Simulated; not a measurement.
Values are calculated unless marked as measured or tabulated.
Q: The table gives one normalised radial function P(r) = r R(r) (large component) of U78+ in [Ne] 3s2 3p2 (r in bohr). Level of theory: Dirac Kohn-Sham, relativistic LDA (MacDonald-Vosko exchange, VWN5 correlation), spin-unpolarised, spherical densities, finite nucleus; open shells fill j = l - 1/2 first; Fermi nuclear charge, rms radius 5.8571 fm (a radial shooting solver on a logarithmic mesh with Libxc functionals).

r,P
0.0008425,0.0095
0.00116,0.0172
0.001598,0.0307
0.0022,0.0546
0.00303,0.0960
0.004207,0.1684
0.005793,0.2856
0.007978,0.4703
0.01099,0.7434
0.01513,1.1076
0.02083,1.5130
0.02892,1.8095
0.03983,1.6907
0.05485,0.8487
0.07554,-0.7318
0.104,-2.3677
0.1444,-2.9020
0.1989,-1.9603
0.2739,-0.6968
0.3771,-0.1093

Which n and l does it have? It may be an empty orbital.

A: n = 3, l = 1: the number of nodes gives n - l - 1 = 1, the rise at small r points to l (this Dirac orbital starts outside the nucleus as r^gamma with gamma = sqrt((l + 1)^2 - (Z/c)^2) = 1.88; the j = 3/2 orbital of l + 1 starts with the same power, but with a smaller coefficient, and then steepens), and the extent must fit the shell. The curve is that of 3p3/2; the two j differ most near the nucleus, where j = l - 1/2 has the larger amplitude, and in heavy atoms j = l - 1/2 is also the more compact. 3p3/2 (empty): eigenvalue -10279.9 eV, 1 radial node at r = 0.0660 bohr, <r> = 0.143 bohr, 90 % of the charge inside 0.212 bohr.

Cost: the run behind this took 0.06 s on one thread (processor not recorded).
